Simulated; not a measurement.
`F[SiH](Cl)[O][GeH3]` and `CC(C)O[SiH](F)Cl` differ in one atom or group.

PBE0-D4/def2-TZVP geometries, multiplicity 1. Each molecule was computed in one conformer, which needn't be the lowest.

Scalar relativity is left out up to krypton.

```csv
property,`F[SiH](Cl)[O][GeH3]`
size of the dipole moment (PBE/def2-TZVPP) / D,2.08
HOMO–LUMO gap (PBE/def2-TZVPP) / eV,6.64
LUMO energy (PBE0/def2-TZVPP) / eV,-0.19
HOMO–LUMO gap (PBE0/def2-TZVPP) / eV,9.04
HOMO energy (ωB97M-V/def2-TZVPP) / eV,-11.54
HOMO–LUMO gap (B3LYP/def2-TZVPP) / eV,8.53
```

Q: What does the change do to each property? (An estimate is asked.)

A: Computed: 
| property | `CC(C)O[SiH](F)Cl` | shift |
| --- | --- | --- |
| size of the dipole moment (PBE/def2-TZVPP) / D | 1.79 | -0.29 |
| HOMO–LUMO gap (PBE/def2-TZVPP) / eV | 7.41 | 0.77 |
| LUMO energy (PBE0/def2-TZVPP) / eV | 1.01 | 1.20 |
| HOMO–LUMO gap (PBE0/def2-TZVPP) / eV | 9.85 | 0.81 |
| HOMO energy (ωB97M-V/def2-TZVPP) / eV | -11.21 | 0.33 |
| HOMO–LUMO gap (B3LYP/def2-TZVPP) / eV | 9.29 | 0.76 |

With PBE0 the HOMO rises by 0.40 eV and the LUMO rises by 1.20 eV, so the gap widens by about 0.80 eV. PBE moves the HOMO by 0.42 eV and ωB97M-V by 0.33 eV. Dipoles are sizes alone; their direction can turn.

B3LYP here is the variant with VWN-RPA as its local correlation; programs differ in this.

Positive LUMOs are unbound, so they and the gaps depend on the basis.

Wall times of runs on species here (9 to 15 atoms): PBE0-D4/def2-TZVPP single point (2 runs), 2.9 to 3.5 s each on 2 to 4 threads, plus one NVIDIA H100 GPU for one of the runs; PBE0-D4/def2-TZVP vibrational analysis, 2.3 min on 4 threads. They ran on AMD EPYC 7R13 or Arm Neoverse V2. The hosts and some GPUs were shared, so the times are rough. The program was a development build.
